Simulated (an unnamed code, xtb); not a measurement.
Stretching the Ga1–H2 bond in GaH5O (SMILES O.[GaH3]) (multiplicity 1 held, fragments rigid). Energies count from the point at 1.574 Å.
Geometry at that point (charge 0, multiplicity 1):
```xyz
7

Ga    -0.4504     0.2318    -0.0715
H     -0.6544     0.7089     1.4149
H      0.1412     1.2627    -1.1159
H     -1.2240    -1.0251    -0.6195
O      1.4673    -0.8353     0.3011
H      2.1412    -0.2330     0.6400
H      1.8183    -1.2161    -0.5134
```

```tsv
level	energy at R = 5.038 Å (eV)	cost
GFN2-xTB	4.207	-
R-HF/cc-pVDZ	6.471	-
U-HF/cc-pVDZ	2.905	-
R-MP2/cc-pVDZ	5.061	-
U-MP2/cc-pVDZ	3.466	-
R-SCS-MP2/cc-pVDZ	4.797	-
U-SCS-MP2/cc-pVDZ	3.575	-
R-CCSD/cc-pVDZ	3.895	-
U-CCSD/cc-pVDZ	3.602	-
R-CCSD(T)/cc-pVDZ	3.172	-
U-CCSD(T)/cc-pVDZ	3.605	-
R-CCSDT/cc-pVDZ	3.623	-
R-CCSDT(Q)/cc-pVDZ	3.581	-
CASSCF(2,2)/cc-pVDZ	3.297	-
SC-NEVPT2 on CASSCF(2,2)/cc-pVDZ	3.479	×1
FIC-NEVPT4(SD) on CASSCF(2,2)/cc-pVDZ	3.593	×1
FIC-MRCISD on CASSCF(2,2)/cc-pVDZ	3.578	-
FIC-MRCISD+Q on CASSCF(2,2)/cc-pVDZ	3.616	×1
```

The rows run from 2.905 (U-HF/cc-pVDZ) to 6.471 eV (R-HF/cc-pVDZ). In cc-pVDZ the value moves U-HF 2.905, U-MP2 3.466, U-CCSD 3.602, U-CCSD(T) 3.605, a shift of 0.700 from U-HF to U-CCSD(T). At this distance R-CCSD (3.895 eV) ends too high and R-CCSD(T) (3.172 eV) too low beside U-CCSD(T) (3.605 eV) and FIC-MRCISD+Q (3.616 eV): this is a failure of these methods on a closed-shell reference once the bond is broken, not the bond's true energy.

Restricted levels (R-, RO-) in cc, def2 and unpolarised 6-31G sets keep to the state of the molecule at rest. Unrestricted levels (U-) break spin symmetry where that is lower. Active spaces are followed from a long bond inwards. Curves can end on different states.

Correlated levels freeze the cores. Filled d and f shells under p-block atoms count as core.

Doubts at one or more of the structures used: a restricted determinant that unrestricted orbitals would lower (R-HF/cc-pVDZ, R-MP2/cc-pVDZ, R-SCS-MP2/cc-pVDZ, R-CCSD/cc-pVDZ, R-CCSD(T)/cc-pVDZ, R-CCSDT/cc-pVDZ, R-CCSDT(Q)/cc-pVDZ); a spin-contaminated determinant (U-HF/cc-pVDZ, U-MP2/cc-pVDZ, U-SCS-MP2/cc-pVDZ, U-CCSD/cc-pVDZ, U-CCSD(T)/cc-pVDZ); other coupled-cluster roots lie near (R-CCSD/cc-pVDZ, R-CCSD(T)/cc-pVDZ, R-CCSDT/cc-pVDZ, R-CCSDT(Q)/cc-pVDZ); T1 above 0.05 (R-CCSD/cc-pVDZ, R-CCSD(T)/cc-pVDZ, R-CCSDT/cc-pVDZ, R-CCSDT(Q)/cc-pVDZ).

Programs: the unnamed code with Gaussian orbitals; xtb for the GFN methods. Values without a source in brackets are computed. The GFN methods have no spin term and hold the electronic entropy of 300 K.

Costs are rough ratios of core time to FIC-NEVPT4(SD) on CASSCF(2,2)/cc-pVDZ (about 2.7 s over the structures, on one shared machine); a dash marks a level with no comparable run of its own.
